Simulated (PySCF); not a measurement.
C4H6O (SMILES CC1=CCO1), singlet, geometry from GFN2-xTB.

Here is a job for PySCF.
```python
from pyscf import gto, scf, cc

mol = gto.M(
    atom='''
C     1.89220437   -0.00750394   -0.14222881
C     0.41896340   -0.09370374   -0.07917622
C    -0.57202078   -0.91914544   -0.43436278
C    -1.53191376    0.07635709    0.15155847
O    -0.38553319    0.88752287    0.48798788
H     2.19108896    0.88056737   -0.69765491
H     2.30515830    0.07226135    0.86256338
H     2.29036772   -0.89285445   -0.63001465
H    -0.67679462   -1.86528358   -0.91687070
H    -2.19251385    0.59580521   -0.54215068
H    -2.07644031   -0.22670273    1.04548061
''',
    basis='def2-svp',
    verbose=4,
    max_memory=1800,
)

mf = scf.RHF(mol)
mf.kernel()

mycc = cc.CCSD(mf, frozen=5)
mycc.kernel()
print('E(CCSD) = %.10f' % mycc.e_tot)
```

Question: What is the computed SCF-reference HOMO energy (CCSD/def2-SVP run with PySCF)?

Answer: -9.05 eV

Question: What coupled-cluster correlation energy (without the perturbative part) does CCSD/def2-SVP give?

Answer: -0.7646 Eh

Question: Give the nuclear repulsion energy at the level CCSD/def2-SVP.

Answer: 170.8555 Eh

Question: Predict the total energy from CCSD/def2-SVP.

Answer: -460.693398 Ry

Question: Estimate the SCF-reference dipole moment that CCSD/def2-SVP returns for this input.

Answer: 1.49 D

Question: Predict the T1 diagnostic from CCSD/def2-SVP.

Answer: 0.012

Question: Roughly what does it cost on one core?

Answer: about 30 core-seconds (a rough figure).
